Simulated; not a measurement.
Family: Ge29H36 with surface Ge-H replaced by Ge-F. All species are isolated molecules in the gas phase. Each species was relaxed from one start; no search for lower structures was made at this level.

Method: PBE-D3(BJ)/def2-SVP run with an electronic-structure code.

```json
[
 {"species": "0 of 12 monohydride sites (Ge29H36 nanodot)", "HOMO (eV)": "(withheld)", "HOMO–LUMO gap (eV)": "3.88"},
 {"species": "1 of 12 monohydride sites (Ge29H35(F)1 nanodot, groups spread as far apart as possible)", "HOMO (eV)": "-5.95", "HOMO–LUMO gap (eV)": "(withheld)"},
 {"species": "2 of 12 monohydride sites (Ge29H34(F)2 nanodot, groups spread as far apart as possible)", "HOMO (eV)": "-5.98", "HOMO–LUMO gap (eV)": "3.45"},
 {"species": "4 of 12 monohydride sites (Ge29H32(F)4 nanodot, groups spread as far apart as possible)", "HOMO (eV)": "-6.11", "HOMO–LUMO gap (eV)": "3.41"},
 {"species": "6 of 12 monohydride sites (Ge29H30(F)6 nanodot, groups spread as far apart as possible)", "HOMO (eV)": "-6.21", "HOMO–LUMO gap (eV)": "(withheld)"},
 {"species": "9 of 12 monohydride sites (Ge29H27(F)9 nanodot, groups spread as far apart as possible)", "HOMO (eV)": "-6.33", "HOMO–LUMO gap (eV)": "2.89"},
 {"species": "12 of 12 monohydride sites (Ge29H24(F)12 nanodot, groups spread as far apart as possible)", "HOMO (eV)": "-6.50", "HOMO–LUMO gap (eV)": "2.59"}
]
```

Task: Some entries are withheld; supply them.

Result: 
- 0 of 12 monohydride sites (Ge29H36 nanodot), HOMO (eV): -5.91
- 1 of 12 monohydride sites (Ge29H35(F)1 nanodot, groups spread as far apart as possible), HOMO–LUMO gap (eV): 3.60
- 6 of 12 monohydride sites (Ge29H30(F)6 nanodot, groups spread as far apart as possible), HOMO–LUMO gap (eV): 3.24
